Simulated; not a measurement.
Ideal-gas functions of C2H2OSe (`OC1=C[Se]1`) at 800 K and 1 bar, from a frequency run at PBE0-D4/def2-TZVP.

Molar mass 121.0 g/mol, point group Cs (symmetry number 1), electronic degeneracy 1, moments of inertia 35.632, 153.619, 189.251 u Å². Harmonic wavenumbers (cm⁻¹, unscaled): 239, 276, 401, 509, 565, 581, 863, 1109, 1263, 1930, 3357, 3845.

Use S(trans) = R[1.5 ln M + 2.5 ln T − 1.1517]; rotational temperatures θ = 24.2544 K / I; S(rot) = R[ln(√π/σ · √(T³/θAθBθC)) + 1.5]; for each mode x = 1.438777 ν̃/T, S = R[x/(eˣ − 1) − ln(1 − e⁻ˣ)] and H = RT x/(eˣ − 1); 1 cm⁻¹ = 0.0119627 kJ/mol; R = 8.31446 J/(mol·K).

Q: By hand: the entropy, in J/(mol·K).

A: Translation 189.2. Rotation: θ = 0.6807, 0.1579, 0.1282 K, giving 118.4. Vibration, mode by mode: 15.40, 14.22, 11.21, 9.33, 8.53, 8.32, 5.45, 3.83, 3.08, 1.19, 0.14, 0.07, in all 80.8. Electronic 0.0. Sum 388.4 J/(mol·K).

Q: By hand: H − E and G − E in kJ/mol, counted from the electronic energy.

A: Zero-point energy ½ × 14938 × 0.0119627 = 89.3; thermal vibration 34.2; translation, rotation and pV give 4 RT = 26.6. H − E = 150.1 kJ/mol, and G − E = 150.1 − 800 × 388.4/1000 = -160.6 kJ/mol.

Vibration gives 21 % of the entropy. The sum counts one conformer and one mirror image; others add a mixing term.

Wall-clock times of runs on this molecule (6 atoms): PBE0-D4/def2-TZVP relaxation, 22 s; PBE0-D4/def2-TZVP vibrational analysis, 73 s. They ran on 2 threads of Arm Neoverse V2. The hosts were shared, so the times are rough. The program was a development build.
